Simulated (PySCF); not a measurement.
**Electron correlation in Ne⁺ (neon, charge +1)**

[He] 2s2 2p4 3d1, one real determinant (an excited configuration). All numbers are calculated (PySCF 2.14, the non-relativistic Hamiltonian (point nucleus), in aug-cc-pVTZ with one added diffuse shell each of s, p, d, f type (6s5p4d3f, 62 functions)). Frozen: 1s2; 7 electrons correlated.

| level | correlation energy (mhartree) |
| --- | --- |
| CCSD | -165.46 |
| (T) | -2.06 |
| CCSD(T) | -167.52 |

Diagnostics: T1 = 0.0043, D1 = 0.0120, largest double amplitude 0.040.

The real determinant used has ⟨L²⟩ near 8 against 12 for a pure F term, so it mixes terms. The outer electron is Rydberg-like, and this basis confines it to a smaller radius and binds it less than a complete one would.

Cost of the coupled-cluster step: roughly 7 core-seconds, for 7 correlated electrons.

The reference is one real determinant that mixes LS terms of this configuration.
